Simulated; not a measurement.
Reactions of C₂H₇B (`CBC`).

Program: an electronic-structure code. Geometries: PBE0-D4/def2-TZVP. ΔE: electronic, gas phase. CCSD(T)/CBS is the MP2 limit (def2-TZVPP, def2-QZVPP) plus CCSD(T) − MP2 in def2-TZVPP, frozen cores. This one scheme is used for every species. DFT in def2-TZVPP. Elements past krypton have def2 core potentials. For In, Sn outer-core shells are correlated without core-valence functions, which leaves a few kJ/mol of doubt a bond. Each species was taken in one conformer, which may not be the lowest.

```json
{"reaction": "`CBC` + `CC(C)[O][Al]([CH3])[F]` → `C[BH][Al]([CH3])[F]` + `COC(C)C`", "r2SCAN-D4 (eV)": "2.84", "MP2/CBS(def2) (eV)": "2.94", "CCSD(T)/CBS(def2) (eV)": "2.80"}
{"reaction": "`CBC` + `F[SiH2][SnH3]` → `C[B](C)[SnH3]` + `F[SiH3]`", "r2SCAN-D4 (eV)": "0.26", "MP2/CBS(def2) (eV)": "0.16", "CCSD(T)/CBS(def2) (eV)": "0.19"}
{"reaction": "`CBC` + `NCC(O)=S` → `CBCC(O)=S` + CH₃NH₂", "r2SCAN-D4 (eV)": "0.28", "MP2/CBS(def2) (eV)": "0.26", "CCSD(T)/CBS(def2) (eV)": "0.26"}
{"reaction": "`CBC` + `OB([SiH3])Cl` → `CBB([SiH3])Cl` + CH₃OH", "r2SCAN-D4 (eV)": "2.67", "MP2/CBS(def2) (eV)": "2.77", "CCSD(T)/CBS(def2) (eV)": "2.66"}
{"reaction": "`CBC` + `CS[SiH3]` → `CB[SiH2]SC` + CH₄", "r2SCAN-D4 (eV)": "0.15", "MP2/CBS(def2) (eV)": "0.19", "CCSD(T)/CBS(def2) (eV)": "0.16"}
{"reaction": "`CBC` + `BC([SiH3])Cl` → `CBC([SiH3])Cl` + `BC`", "r2SCAN-D4 (eV)": "0.00", "MP2/CBS(def2) (eV)": "-0.02", "CCSD(T)/CBS(def2) (eV)": "-0.01"}
{"reaction": "`CBC` + `[AlH2][SiH]([SiH3])Cl` → `CB[SiH]([SiH3])Cl` + `[CH3][AlH2]`", "r2SCAN-D4 (eV)": "0.24", "MP2/CBS(def2) (eV)": "0.22", "CCSD(T)/CBS(def2) (eV)": "0.25"}
{"reaction": "`CBC` + `[CH3][In]([OH])[F]` → `C[O][In]([CH3])[F]` + `BC`", "r2SCAN-D4 (eV)": "1.13", "MP2/CBS(def2) (eV)": "1.17", "CCSD(T)/CBS(def2) (eV)": "1.11"}
{"reaction": "`CBC` + `CN[SiH2]O` → `CN[SiH2]OC` + `BC`", "r2SCAN-D4 (eV)": "1.13", "MP2/CBS(def2) (eV)": "1.17", "CCSD(T)/CBS(def2) (eV)": "1.11"}
{"reaction": "`CBC` + `N[SiH3]` → `CBN[SiH3]` + CH₄", "r2SCAN-D4 (eV)": "-1.40", "MP2/CBS(def2) (eV)": "-1.42", "CCSD(T)/CBS(def2) (eV)": "-1.41"}
```

Largest T1 diagnostic: 0.016, for `[CH3][In]([OH])[F]`.

Wall-clock times of runs on species here (5 to 17 atoms): PBE0-D4/def2-TZVPP single point (28 runs), 0.25 to 31 s each on 2 to 4 threads, plus one NVIDIA H100 GPU for 2 of the runs; CCSD(T)/def2-TZVPP single point (28 runs), 0.55 s to 16 min each on 2 to 4 threads, plus one NVIDIA H100 GPU for 2 of the runs. They ran on various AMD EPYC, Arm Neoverse and Intel Xeon processors (where recorded). Some hosts and some GPUs were shared with other jobs. The program was a development build.
